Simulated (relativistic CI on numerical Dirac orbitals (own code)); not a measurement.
**Line list: Forbidden lines, Rg LXIV**

These numbers are calculated, not measured: Dirac-Coulomb-Breit CI, separate exchange-only KLI orbitals for each configuration, a model potential for QED, unscaled Slater integrals (own radial code, finite nucleus).

Configuration list (outside the closed core [Ar] 3d10): 4s2 4p6 4d10 4f2, 4s2 4p6 4d9 4f3, 4s2 4p5 4d10 4f3, 4s2 4p6 4d10 4f 5s, 4s2 4p6 4d10 4f 5p, 4s2 4p6 4d10 5s2, 4s 4p6 4d10 4f3, 4s2 4p6 4d9 4f2 5s, 4s2 4p6 4d10 5s 5p, 4s2 4p6 4d10 4f 5d, 4s2 4p6 4d9 4f 5s2, 4s2 4p6 4d9 4f2 5p, 4s2 4p6 4d10 5s 5d, 4s2 4p6 4d10 5p2, 4s2 4p6 4d10 4f 5f, 4s2 4p6 4d9 4f 5s 5p. Levels of other configurations are missing.

```
λ vac (Å)                        Lower                         Upper  Type   A (s⁻¹)        gf  Branching (%)
   215.44    4s2 4p6 4d10 4f2 3P_1 [9]    4s2 4p6 4d10 4f2 1S_0 [13]    M1  1.68e+06  1.17e-05           99.9
   232.34    4s2 4p6 4d10 4f2 3F_3 [6]    4s2 4p6 4d10 4f2 1D_2 [12]    M1  2.49e+05  1.01e-05           23.0
   243.20   4s2 4p6 4d9 4f3 5L°_8 [33]   4s2 4p6 4d9 4f3 3K°_8 [115]    M1  2.30e+05  3.46e-05           26.1
   254.91   4s2 4p6 4d9 4f3 3M°_9 [42]   4s2 4p6 4d9 4f3 3L°_9 [128]    M1  1.52e+05  2.81e-05           22.1
   257.52    4s2 4p6 4d10 4f2 3F_2 [2]     4s2 4p6 4d10 4f2 3P_2 [8]    M1  4.56e+05  2.27e-05           99.4
   260.00    4s2 4p6 4d10 4f2 3H_5 [4]    4s2 4p6 4d10 4f2 3F_4 [11]    M1  5.78e+04  5.27e-06            5.6
   264.92  4s2 4p6 4d9 4f3 3M°_10 [46]   4s2 4p6 4d9 4f3 3L°_9 [128]    M1  9.51e+04  1.90e-05           13.9
   266.15    4s2 4p6 4d10 4f2 3H_5 [4]    4s2 4p6 4d10 4f2 3H_6 [10]    M1  8.66e+05  1.20e-04           86.4
   269.85    4s2 4p6 4d10 4f2 3H_4 [1]     4s2 4p6 4d10 4f2 1G_4 [5]    M1  2.71e+05  2.67e-05           99.9
   274.88    4s2 4p6 4d10 4f2 3P_2 [8]    4s2 4p6 4d10 4f2 1D_2 [12]    M1  6.37e+05  3.61e-05           58.9
   275.78   4s2 4p6 4d9 4f3 3I°_7 [52]   4s2 4p6 4d9 4f3 3K°_8 [130]    M1  1.15e+05  2.23e-05           15.6
   275.85   4s2 4p6 4d9 4f3 5H°_5 [30]    4s2 4p6 4d9 4f3 5H°_6 [99]    M1  8.71e+05  1.29e-04            4.2
   277.13  4s2 4p6 4d9 4f3 3M°_10 [46]  4s2 4p6 4d9 4f3 3N°_11 [120]    M1  3.31e+05  8.76e-05           99.8
   278.82    4s2 4p6 4d10 4f2 1G_4 [5]    4s2 4p6 4d10 4f2 3F_4 [11]    M1  4.47e+05  4.69e-05           43.4
   281.05   4s2 4p6 4d9 4f3 3L°_8 [55]   4s2 4p6 4d9 4f3 3K°_8 [130]    M1  2.20e+05  4.44e-05           30.0
   281.45   4s2 4p6 4d9 4f3 3L°_8 [55]   4s2 4p6 4d9 4f3 3L°_9 [128]    M1  2.24e+05  5.05e-05           32.6
   282.68    4s2 4p6 4d10 4f2 3F_3 [6]    4s2 4p6 4d10 4f2 3F_4 [11]    M1  5.25e+05  5.66e-05           50.9
   282.80   4s2 4p6 4d9 4f3 5K°_7 [37]   4s2 4p6 4d9 4f3 5K°_8 [103]    M1  1.07e+06  2.19e-04           86.8
   286.88   4s2 4p6 4d9 4f3 3L°_7 [47]   4s2 4p6 4d9 4f3 3K°_8 [115]    M1  4.57e+05  9.59e-05           51.9
   290.18    4s2 4p6 4d10 4f2 3H_4 [1]     4s2 4p6 4d10 4f2 3H_5 [4]    M1  8.35e+05  1.16e-04          100.0
   296.12   4s2 4p6 4d9 4f3 5L°_8 [33]   4s2 4p6 4d9 4f3 5L°_9 [100]    M1  1.16e+06  2.90e-04           88.1
   308.40   4s2 4p6 4d9 4f3 3M°_9 [42]  4s2 4p6 4d9 4f3 5L°_10 [105]    M1  2.92e+05  8.73e-05           46.0
   308.84    4s2 4p6 4d10 4f2 3P_1 [9]    4s2 4p6 4d10 4f2 1D_2 [12]    M1  1.94e+05  1.39e-05           17.9
   310.85    4s2 4p6 4d10 4f2 3F_2 [2]     4s2 4p6 4d10 4f2 3F_3 [6]    M1  5.42e+05  5.50e-05           94.6
   323.18  4s2 4p6 4d9 4f3 3M°_10 [46]  4s2 4p6 4d9 4f3 5L°_10 [105]    M1  3.30e+05  1.09e-04           52.1
   330.51   4s2 4p6 4d9 4f3 3L°_7 [18]    4s2 4p6 4d9 4f3 5L°_8 [33]    M1  7.88e+05  2.19e-04          100.0
   344.54   4s2 4p6 4d9 4f3 3M°_9 [42]   4s2 4p6 4d9 4f3 5L°_9 [100]    M1  1.42e+05  4.81e-05           10.8
   347.90    4s2 4p6 4d10 4f2 3P_0 [3]     4s2 4p6 4d10 4f2 3P_1 [9]    M1  2.89e+05  1.57e-05           76.1
   354.58    4s2 4p6 4d10 4f2 1I_6 [7]    4s2 4p6 4d10 4f2 3H_6 [10]    M1  1.36e+05  3.34e-05           13.6
   369.27   4s2 4p6 4d9 4f3 3L°_9 [72]   4s2 4p6 4d9 4f3 3L°_9 [128]    M1  1.51e+05  5.87e-05           22.0
```

Terms are leading LS components. Brackets give the number of a level in order of energy, since labels repeat. The list gives strong lines, with weight on those to low levels, among the lowest 200 of 1885 levels, so that lines to higher ones, which can be the strongest, are missing. Levels whose partners in the same complex of configurations lie outside the list can be far off, and so can their lines. Rates are taken at the computed energies, electric ones in the length gauge.

At this charge energies of transitions that change n are usually good to better than 1 %, and those within a shell (Δn = 0) to a few per cent.

LS names give the leading component of a level, which can be under half, so a name can repeat, a term be missing and a line seem to break the LS rules.

The run behind this took 3 s of wall time on one thread (processor not recorded).
